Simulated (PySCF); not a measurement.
Dipole response of Ra (radium, neutral)

[Rn] 7s2, closed-shell 1S. Calculation: PySCF 2.14, in ANO-RCC-VTZP; the spin-free X2C one-electron Hamiltonian (Gaussian nucleus). Coupled (time-dependent) response in atomic units; α is the mean over directions. The basis has no added diffuse functions, which lowers α and C₆.

```csv
method,mean α (bohr³),C₆ (like pair),S(−4)
UHF,288.9,6113,34100
PBE,244.2,4809,24520
```

S(−4) is the Cauchy moment in α(ω) = α(0) + S(−4) ω² + …

Reference α: 246 ± 4 bohr³ (recommended; Schwerdtfeger and Nagle, table of static dipole polarizabilities (2023 update)).

Hartree-Fock lies above the reference because it lacks correlation, which contracts the outer shell.

α(iu) at UHF:

| u (hartree) | α(iu) (bohr³) |
| --- | --- |
| 0 | 288.9 |
| 0.0500 | 223.7 |
| 0.100 | 136.2 |
| 0.200 | 58.55 |
| 0.300 | 33.91 |
| 0.500 | 17.79 |
| 0.750 | 10.92 |
| 1.00 | 7.643 |
| 1.50 | 4.475 |
| 2.00 | 2.990 |
| 3.00 | 1.645 |
| 5.00 | 0.7339 |

A single London oscillator, α(iu) = α/(1 + u²/ω²), gives C₆ = (3/4) ω α². Matching the computed C₆ needs ω = 4 × 6113 / (3 × 288.9²) = 0.0977 hartree.

Spin-orbit coupling, which splits the p, d and f shells strongly at this Z, is absent.
